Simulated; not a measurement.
Po I, configuration [Xe] 4f14 5d9.5 6s2 6p4 6d0.5 (fractional occupations, a model configuration).

All-electron calculation, Dirac Kohn-Sham, revPBE, spin-unpolarised, spherical densities, finite nucleus; open shells are shared between the two j in proportion to 2j + 1; Fermi nuclear charge, rms radius 5.5628 fm. Program: a radial shooting solver on a logarithmic mesh with Libxc functionals.

Energy parts (eV):
part                       energy
total                  -605185.28
kinetic                 710125.38
electron-nucleus      -1535768.99
Hartree                 231537.38
exchange-correlation    -11079.05

Orbitals (lengths in bohr, moments of r in powers of bohr):
orbital	occ.	eigenvalue (eV)	<r>	<1/r>
1s1/2	2	-93042.92	0.01554	105.1
2s1/2	2	-16783.46	0.06468	26.12
2p1/2	2	-16140.51	0.05291	26.08
2p3/2	4	-13684.54	0.06208	20.52
3s1/2	2	-4077.338	0.1681	9.569
3p1/2	2	-3784.688	0.1587	9.483
3p3/2	4	-3232.892	0.1754	8.026
3d3/2	4	-2752.232	0.1521	7.927
3d5/2	6	-2635.693	0.1571	7.608
4s1/2	2	-952.6701	0.3700	4.074
4p1/2	2	-824.4755	0.3704	3.965
4p3/2	4	-687.5949	0.4052	3.462
4d3/2	4	-478.7937	0.4079	3.269
4d5/2	6	-453.2450	0.4189	3.157
4f5/2	6	-181.7100	0.4260	2.837
4f7/2	8	-175.7303	0.4320	2.794
5s1/2	2	-176.7632	0.8094	1.720
5p1/2	2	-131.5332	0.8580	1.602
5p3/2	4	-104.2907	0.9442	1.418
5d3/2	3.8	-40.1953	1.142	1.154
5d5/2	5.7	-36.6817	1.180	1.112
6s1/2	2	-20.3185	2.012	0.6446
6p1/2	1.33333	-10.4244	2.419	0.5308
6p3/2	2.66667	-7.6397	2.758	0.4601
6d3/2	0.2	-0.4411	12.17	0.1070
6d5/2	0.3	-0.4298	12.55	0.1018

The highest occupied level is 6d5/2 at -0.430 eV. The electron density at the nucleus is 3.219e+06 e/bohr^3. The density falls to 0.001 e/bohr^3 at r = 4.58 bohr.

Timing: the run behind this needed 0.26 s (wall time) on one thread (processor not recorded).
